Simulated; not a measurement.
Consider the cleavage of the Si–Ge bond: `C#C[SiH2][GeH3]` + `[SiH3]S` → `C#C[SiH2]S[SiH3]` + GeH₄.

Gas-phase electronic energies from the program, PBE0-D4/def2-TZVP geometries. CBS: MP2 limit from def2 TZ/QZ plus the TZ coupled-cluster correction, frozen cores. Functionals use def2-TZVPP. For Ge outer-core shells are correlated without core-valence functions, which leaves a few kJ/mol of doubt a bond. Scalar relativity is left out up to krypton. Each species was taken in one conformer, which may not be the lowest.

| level | ΔE (kcal/mol) | difference from CCSD(T)/CBS |
| --- | --- | --- |
| PBE-D4 | -10.3 | 1.5 |
| ωB97X-V | -11.6 | 0.2 |
| HF/def2-TZVPP | -11.5 | 0.3 |
| CCSD/def2-TZVPP | -10.8 | 1.0 |
| CCSD(T)/def2-TZVPP | -11.3 | 0.5 |
| MP2/def2-QZVPP | -13.8 | -2.0 |
| SCS-MP2/def2-QZVPP | -13.3 | -1.5 |
| HF/CBS(def2) | -11.8 | 0.0 |
| MP2/CBS(def2) | -14.0 | -2.2 |
| CCSD/CBS(def2) | -11.4 | 0.4 |
| CCSD(T)/CBS | -11.8 | 0 |

Largest T1 diagnostic among the species: 0.013.

From PBE to PBE0 (25 % exact exchange), in def2-TZVPP and without D4, ΔE moves by −0.9 kcal/mol. The D4 term adds −2.1 kcal/mol with B3LYP and −1.2 kcal/mol with PBE0; it sums over pairs of atoms, weighted by their polarisabilities, and B3LYP, whose exchange is more repulsive, gets the larger term.

B3LYP here is the variant with VWN-RPA as its local correlation; programs differ in this.

CCSD(T)/CBS has its own doubt, a few kJ/mol and more with outer-core shells, so smaller differences from it don't rank the levels.

Wall times of runs on species here (5 to 11 atoms): PBE-D4/def2-TZVPP single point (4 runs), 0.8 to 3.6 s each; wB97X-V/def2-TZVPP single point (4 runs), 1.9 to 12 s each; PBE0-D4/def2-TZVP vibrational analysis (3 runs), 17 s to 2 min each; CCSD(T)/def2-TZVPP single point (4 runs), 2.8 s to 3.1 min each. They ran on 2 to 4 threads of Arm Neoverse N1 or Arm Neoverse V2 (where recorded). Some hosts were shared with other jobs. The program was a development build.
